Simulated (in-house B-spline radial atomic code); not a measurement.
Ionisation energies along the 68-electron series, configuration [Xe] 4f14, as differences of self-consistent energies. Dirac energy differences include first-order Breit, QED and recoil terms. NIST's values go from ground level to ground level; the uncertainty of those that are theory runs from under 0.1 % in few-electron ions to several per cent in heavy many-electron ones. Computed with a B-spline radial code for spherical atoms: Dirac-Hartree-Fock, average of the configuration, finite nuclei.

| ion | configuration after | ionisation energy (eV) | IE/(q+1)² (eV) | Breit and QED recoil part (eV) | tabulated value (eV) | computed minus tabulated (eV) |
| --- | --- | --- | --- | --- | --- | --- |
| Rn18+ | [Kr] 4d10 4f14 5s2 5p5 | 487.6 | 1.3508 | -0.56806 | 488 | -0.4 |
| Fr19+ | [Kr] 4d10 4f14 5s2 5p5 | ? | ? | ? | ? | ? |
| Ra20+ | [Kr] 4d10 4f14 5s2 5p5 | 566.4 | 1.2843 | -0.67547 | 570 | -3.6 |
| Ac21+ | [Kr] 4d10 4f14 5s2 5p5 | 607.7 | 1.2555 | -0.73372 | 610 | -2.3 |
| Th22+ | [Kr] 4d10 4f14 5s2 5p5 | ? | ? | ? | ? | ? |
| Pa23+ | [Kr] 4d10 4f14 5s2 5p5 | 694.1 | 1.2051 | -0.85985 | 690 | 4.1 |

(1) Fill in the row of Fr19+.

(2) Fill in the row of Th22+.

Where a p, d or f electron is removed, the computed value is a mean over both j, so it misses the tabulated one by a part of the spin-orbit splitting; averaging over terms and missing correlation add to the gap, relatively most at low charge.

## Answers

(1) ionisation energy (eV): 526.3; IE/(q+1)² (eV): 1.3159; Breit and QED recoil part (eV): -0.62029; tabulated value (eV): 530; computed minus tabulated (eV): -3.7.

(2) ionisation energy (eV): 650.2; IE/(q+1)² (eV): 1.2292; Breit and QED recoil part (eV): -0.79515; tabulated value (eV): 650; computed minus tabulated (eV): 0.2.

Cost: 12 timed runs behind this took 0.52 to 1.8 s of wall time each (median 1.2 s), on one thread (processor not recorded).
